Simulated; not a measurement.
Gas-phase electronic energies from the program, PBE0-D4/def2-TZVP geometries. CCSD(T)/CBS is the MP2 limit (def2-TZVPP, def2-QZVPP) plus CCSD(T) − MP2 in def2-TZVPP, frozen cores. This one scheme is used for every species. Functionals use def2-TZVPP. B3LYP here is the variant with VWN-RPA as its local correlation; programs differ in this. HSE06 is defined as in plane-wave codes. One conformer a species, not always the lowest.

Reaction (formal exchange of groups at the Al–C bond): `[NH2][AlH][CH2][SiH3]` + `C#C` → `C#[C][AlH][NH2]` + `C[SiH3]`

```json
{"level": "LDA (SPW92)", "ΔE (kJ/mol)": "-46.1", "difference from CCSD(T)/CBS": "7.6"}
{"level": "PBE-D4", "ΔE (kJ/mol)": "-51.2", "difference from CCSD(T)/CBS": "2.5"}
{"level": "revPBE-D4", "ΔE (kJ/mol)": "-52.4", "difference from CCSD(T)/CBS": "1.3"}
{"level": "B97M-V", "ΔE (kJ/mol)": "-59.9", "difference from CCSD(T)/CBS": "-6.2"}
{"level": "PBE0-D4", "ΔE (kJ/mol)": "-51.8", "difference from CCSD(T)/CBS": "1.9"}
{"level": "B3LYP-D4", "ΔE (kJ/mol)": "-56.0", "difference from CCSD(T)/CBS": "-2.3"}
{"level": "r2SCANh-D4", "ΔE (kJ/mol)": "-55.8", "difference from CCSD(T)/CBS": "-2.1"}
{"level": "r2SCAN0-D4", "ΔE (kJ/mol)": "-55.1", "difference from CCSD(T)/CBS": "-1.4"}
{"level": "HSE06-D4", "ΔE (kJ/mol)": "-52.0", "difference from CCSD(T)/CBS": "1.7"}
{"level": "BHLYP-D4", "ΔE (kJ/mol)": "-56.8", "difference from CCSD(T)/CBS": "-3.1"}
{"level": "CAM-B3LYP-D4", "ΔE (kJ/mol)": "-55.4", "difference from CCSD(T)/CBS": "-1.7"}
{"level": "ωB97X-V", "ΔE (kJ/mol)": "-54.3", "difference from CCSD(T)/CBS": "-0.6"}
{"level": "ωB97M-V", "ΔE (kJ/mol)": "-52.6", "difference from CCSD(T)/CBS": "1.1"}
{"level": "B2PLYP", "ΔE (kJ/mol)": "-60.2", "difference from CCSD(T)/CBS": "-6.5"}
{"level": "PBE-QIDH", "ΔE (kJ/mol)": "-55.2", "difference from CCSD(T)/CBS": "-1.5"}
{"level": "revPBE", "ΔE (kJ/mol)": "-58.8", "difference from CCSD(T)/CBS": "-5.1"}
{"level": "BLYP", "ΔE (kJ/mol)": "-63.1", "difference from CCSD(T)/CBS": "-9.4"}
{"level": "r2SCAN", "ΔE (kJ/mol)": "-57.4", "difference from CCSD(T)/CBS": "-3.7"}
{"level": "PBE0", "ΔE (kJ/mol)": "-55.1", "difference from CCSD(T)/CBS": "-1.4"}
{"level": "B3LYP", "ΔE (kJ/mol)": "-61.8", "difference from CCSD(T)/CBS": "-8.1"}
{"level": "r2SCANh", "ΔE (kJ/mol)": "-57.0", "difference from CCSD(T)/CBS": "-3.3"}
{"level": "r2SCAN0", "ΔE (kJ/mol)": "-56.5", "difference from CCSD(T)/CBS": "-2.8"}
{"level": "HSE06", "ΔE (kJ/mol)": "-55.2", "difference from CCSD(T)/CBS": "-1.5"}
{"level": "BHLYP", "ΔE (kJ/mol)": "-62.5", "difference from CCSD(T)/CBS": "-8.8"}
{"level": "LC-ωPBE", "ΔE (kJ/mol)": "-51.7", "difference from CCSD(T)/CBS": "2.0"}
{"level": "RPA@PBE/def2-TZVPP", "ΔE (kJ/mol)": "-57.7", "difference from CCSD(T)/CBS": "-4.0"}
{"level": "HF/def2-SVP", "ΔE (kJ/mol)": "-67.9", "difference from CCSD(T)/CBS": "-14.2"}
{"level": "MP2/def2-SVP", "ΔE (kJ/mol)": "-56.9", "difference from CCSD(T)/CBS": "-3.2"}
{"level": "CCSD/def2-SVP", "ΔE (kJ/mol)": "-56.8", "difference from CCSD(T)/CBS": "-3.1"}
{"level": "CCSD(T)/def2-SVP", "ΔE (kJ/mol)": "-56.5", "difference from CCSD(T)/CBS": "-2.8"}
{"level": "HF/def2-TZVPP", "ΔE (kJ/mol)": "-68.7", "difference from CCSD(T)/CBS": "-15.0"}
{"level": "MP2/def2-TZVPP", "ΔE (kJ/mol)": "-56.2", "difference from CCSD(T)/CBS": "-2.5"}
{"level": "CCSD/def2-TZVPP", "ΔE (kJ/mol)": "-56.6", "difference from CCSD(T)/CBS": "-2.9"}
{"level": "CCSD(T)/def2-TZVPP", "ΔE (kJ/mol)": "-55.6", "difference from CCSD(T)/CBS": "-1.9"}
{"level": "HF/def2-QZVPP", "ΔE (kJ/mol)": "-68.4", "difference from CCSD(T)/CBS": "-14.7"}
{"level": "MP2/def2-QZVPP", "ΔE (kJ/mol)": "-54.9", "difference from CCSD(T)/CBS": "-1.2"}
{"level": "SCS-MP2/def2-QZVPP", "ΔE (kJ/mol)": "-58.0", "difference from CCSD(T)/CBS": "-4.3"}
{"level": "HF/CBS(def2)", "ΔE (kJ/mol)": "-68.3", "difference from CCSD(T)/CBS": "-14.6"}
{"level": "MP2/CBS(def2)", "ΔE (kJ/mol)": "-54.2", "difference from CCSD(T)/CBS": "-0.5"}
{"level": "CCSD/CBS(def2)", "ΔE (kJ/mol)": "-54.7", "difference from CCSD(T)/CBS": "-1.0"}
{"level": "CCSD(T)/CBS", "ΔE (kJ/mol)": "-53.7", "difference from CCSD(T)/CBS": "0"}
```

Largest T1 diagnostic among the species: 0.013.

Leaving LDA and LC-ωPBE aside and taking each functional with its dispersion term where it has one, the values spread over 9.0 kJ/mol, from B2PLYP to PBE-D4. LDA lies +8.9 kJ/mol from PBE without D4. The D4 term adds +5.9 kJ/mol with B3LYP and +3.4 kJ/mol with PBE0; it sums over pairs of atoms, weighted by their polarisabilities, and B3LYP, whose exchange is more repulsive, gets the larger term. In def2-TZVPP, CCSD(T) changes the Hartree–Fock value by +13.1 kJ/mol (the triples alone add +1.0 kJ/mol) and MP2 changes it by +12.5 kJ/mol.

CCSD(T)/CBS has its own doubt, a few kJ/mol and more with outer-core shells, so smaller differences from it don't rank the levels.

Wall times of runs on species here (4 to 12 atoms): CCSD(T)/def2-SVP single point (4 runs), 0.25 to 4.8 s each; PBE0-D4/def2-TZVPP single point (4 runs), 0.4 to 3.6 s each; LC-wPBE/def2-TZVPP single point (3 runs), 0.75 to 3.5 s each; B97M-V/def2-TZVPP single point (4 runs), 0.85 to 8.5 s each; PBE0-D4/def2-TZVP relaxation (4 runs), 2.4 s to 1.9 min each; PBE0-D4/def2-TZVP vibrational analysis (4 runs), 6 s to 2.4 min each. They ran on 2 to 4 threads of various AMD EPYC and Arm Neoverse processors (where recorded). Some hosts were shared with other jobs. The program was a development build.
